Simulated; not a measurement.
The numbers below are computed, except where a source is named.
The darmstadtium ion Ds8+, 102 electrons, occupied as [Rn] 5f14 6d(3/2: 2, 5/2: 0). Level of theory: Dirac Kohn-Sham, relativistic LDA (MacDonald-Vosko exchange, VWN5 correlation), spin-unpolarised, spherical densities, finite nucleus; Fermi nuclear charge, rms radius 6.05 fm (estimated from 0.836 A^(1/3) + 0.57 fm) (a radial shooting solver on a logarithmic mesh with Libxc functionals).

Radial electron density D(r) = 4 pi r^2 rho(r):

```
   r/bohr * D(r) (the largest magnitude, 224, reaches the edge; | marks zero)
 0.000816 |            *
 0.001097 |                *
 0.001475 |                      *
 0.001967 |                            *
 0.002645 |                                   *
 0.003556 |                                          *
 0.004781 |                                              *
 0.006377 |                                               *
 0.008573 |                                            *
  0.01153 |                                        *
  0.01537 |                                        *
  0.02067 |                                             *
  0.02779 |                                                    *
  0.03706 |                                                    *
  0.04983 |                                             *
    0.067 |                                               *
  0.09007 |                                                      *
   0.1201 |                                              *
   0.1615 |                                     *
   0.2172 |                                          *
   0.2896 |                              *
   0.3894 |                 *
   0.5236 |                *
   0.6983 |            *
   0.9388 |      *
    1.262 |  *
    1.697 |*
    2.263 *
    3.043 *
    4.091 *
```

D(r) has 5 maxima, at r = 0.00593, 0.0318, 0.0915, 0.217, 0.499 bohr, and minima at 0.0139, 0.0562, 0.159, 0.432 bohr, inside which lie 2.21, 10.62, 30.40, 63.72 electrons.

Cost: the calculation behind this took 0.15 s of wall time on one thread (processor not recorded).
